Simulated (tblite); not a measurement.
C6H5O2 (doublet state).
SMILES with atom numbers: `[O:1]=[C:2]([OH:3])[C:4]1[CH:5]=[CH:6][CH:7]=[CH:8]1` (hydrogens: H9 on O3; H10 on C5; H11 on C6; H12 on C7; H13 on C8)

Structure used (GFN2-xTB), in Å, numbered top down from 1:
```xyz
13
C6H5O2 angstrom
O      1.8732   -1.3958    1.3760
C      1.6119   -0.6942    0.4269
O      2.5501   -0.3332   -0.4714
C      0.2971   -0.1532    0.1183
C     -0.0686    0.6420   -0.9377
C     -1.4831    0.9167   -0.8139
C     -1.9554    0.2833    0.3175
C     -0.8843   -0.3852    0.9162
H      3.4021   -0.7204   -0.2184
H      0.5697    1.0023   -1.7211
H     -2.0500    1.5168   -1.5016
H     -2.9659    0.2976    0.6787
H     -0.9012   -0.9761    1.8129
```

Computed values, GFN2-xTB/tblite, gas phase, harmonic and unscaled. Against measured fundamentals such values can be off by several per cent, at times by over 20. One conformer, not necessarily the lowest. Open shells enter through the occupations alone, without spin polarisation, and single modes of such species can be off by tens of per cent.

Harmonic wavenumbers (cm⁻¹): 69.7, 162.8, 165.1, 357.8, 412.6, 450.0, 454.1, 551.6, 595.5, 669.3, 688.9, 735.6, 798.2, 810.9, 821.5, 834.4, 974.2, 1004.9, 1058.5, 1092.9, 1136.0, 1170.5, 1176.9, 1239.1, 1346.4, 1361.6, 1518.6, 1740.7, 3140.2, 3149.7, 3161.0, 3165.1, 3462.2.

A = 5248, B = 1573, C = 1210 MHz; mass 109.029 u (most abundant isotopes); point group Cs, symmetry number 1; spin multiplicity 2.

**Question.** What is the zero-point energy?

**Answer.** ½Σν̃ = 19738 cm⁻¹ = 236.12 kJ/mol.

**Question.** What is S at 298.15 K and 1 bar for an ideal gas of classical rigid rotors and harmonic oscillators?

**Answer.** Translation 167.37, rotation 116.60, vibration 67.27, spin (R ln 2) 5.76: S = 357.0 J/(mol K).

**Question.** And Cp and H(298.15 K) − H(0)?

**Answer.** Cp = 122.14 J/(mol K), of which vibrations give 88.88 (their classical limit is 33 R = 274.4); H(298.15 K) − H(0) = 21.53 kJ/mol without the zero-point energy, 11.62 from vibrations.

**Question.** What must be added to the electronic energy to get the Gibbs energy at 298.15 K and 1 bar?

**Answer.** ZPE + [H(298.15 K) − H(0)] − T·S = 236.12 + 21.53 − 106.44 = 151.21 kJ/mol.

**Question.** Which modes carry the vibrational entropy at 298.15 K?

**Answer.** 69.7 cm⁻¹: 17.41; 162.8 cm⁻¹: 10.53; 165.1 cm⁻¹: 10.42; 357.8 cm⁻¹: 4.73; 412.6 cm⁻¹: 3.84; 450.0 cm⁻¹: 3.33 J/(mol K); the other 27 give 17.01 together.

**Question.** How do the functions run with temperature in this model?

**Answer.** 
```tsv
T (K)	S (J/(mol K))	Cp (J/(mol K))	H − H(0) (kJ/mol)	G − H(0) (kJ/mol)	ln q(vib)
100	268.5	55.2	4.28	-22.57	0.67
200	315.8	86.7	11.28	-51.87	1.94
300	357.8	122.8	21.76	-85.57	3.43
500	434.9	179.8	52.46	-165.00	6.78
800	530.8	226.3	114.18	-310.43	11.88
1000	583.4	244.7	161.39	-421.97	15.07
```

q(vib) and H(0) count from the zero-point level.

**Question.** Blend soft modes into free rotors: weight 1/[1 + (100 cm⁻¹/ν̃)⁴] for the oscillator and the rest for a rotor with moment μB/(μ + B), μ = h/(8π²ν), B = 10⁻⁴⁴ kg m². What vibrational entropy results?

**Answer.** 63.96 J/(mol K) in place of 67.27, which changes −T·S at 298.15 K by +0.99 kJ/mol.

Hindered rotation and anharmonicity are outside this model. Other conformers, if any are populated, would add a mixing term that is left out.

Timing: the GFN2-xTB harmonic vibrations run behind this (13 atoms in its input) took 0.3 s of wall time on one thread of Arm Neoverse V2. The host was shared with other jobs, which can slow a run.
